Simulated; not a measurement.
Born–Oppenheimer molecular dynamics of Cl3GeHO (6 atoms, charge 0, multiplicity 1). It starts from a relaxed structure.

Theory: RKS PBE/def2-SVP.

| Item | Value |
| --- | --- |
| ensemble | NVE (velocity Verlet) |
| time step | 0.5 fs |
| steps asked | 300 |
| starting velocities drawn for | 700 K |
| masses | H 3.016 u |
| seed | 898341 |

First frame:

```xyz
6
Properties=species:S:1:pos:R:3
Ge -0.019 -0.032 -0.019
O 0.039 -0.088 1.751
H -0.864 -0.132 2.126
Cl 2.023 0.009 -0.661
Cl -1.060 1.725 -0.715
Cl -1.027 -1.763 -0.823
```

(1) What does the run give?

(2) What happens to the structure?

(3) How do temperature and energy run in time?

Answers

(1) The run went to its last step.

```json
{
  "steps done": "300",
  "time covered": "150 fs",
  "mean temperature over the second half": "403 K",
  "spread of the potential energy over the second half": "10.2 meV per atom",
  "mean potential energy of the second half above the start": "25.6 meV per atom"
}
```

The conserved energy stayed within 0.018 meV per atom of its start (net change 0.007 meV per atom), so the integration is sound. Over the second half the temperature averaged 0.58 of the 700 K drawn at the start: a run that starts near a minimum puts about half its kinetic energy into the potential. A run of 0.15 ps of so small a system gives no equilibrium averages.

(2) The same pairs are bonded in the first frame and the last. Pairs count as bonded within 1.25 times the sum of covalent radii (0.12 Å more for H–H). The details hang on the random start.

(3) 
| time (fs) | T (K) | potential energy less start (eV) | conserved less start (meV/atom) |
| --- | --- | --- | --- |
| 0 | 700 | 0.000 | 0.00 |
| 7.5 | 556 | 0.074 | 0.01 |
| 15 | 324 | 0.195 | 0.01 |
| 22.5 | 277 | 0.219 | 0.01 |
| 30 | 353 | 0.179 | 0.01 |
| 37.5 | 382 | 0.164 | 0.01 |
| 45 | 319 | 0.197 | 0.01 |
| 52.5 | 196 | 0.261 | 0.01 |
| 60 | 148 | 0.285 | 0.01 |
| 67.5 | 291 | 0.212 | 0.01 |
| 75 | 505 | 0.101 | 0.00 |
| 82.5 | 573 | 0.066 | 0.00 |
| 90 | 439 | 0.135 | 0.01 |
| 97.5 | 310 | 0.202 | 0.01 |
| 105 | 394 | 0.159 | 0.01 |
| 112.5 | 544 | 0.081 | 0.00 |
| 120 | 515 | 0.096 | 0.00 |
| 127.5 | 335 | 0.189 | 0.01 |
| 135 | 212 | 0.253 | 0.01 |
| 142.5 | 262 | 0.227 | 0.01 |
| 150 | 424 | 0.143 | 0.01 |

Time of the run: 9.7 min on 2 threads of Arm Neoverse V1 (shared host), peak memory 0.15 GiB.
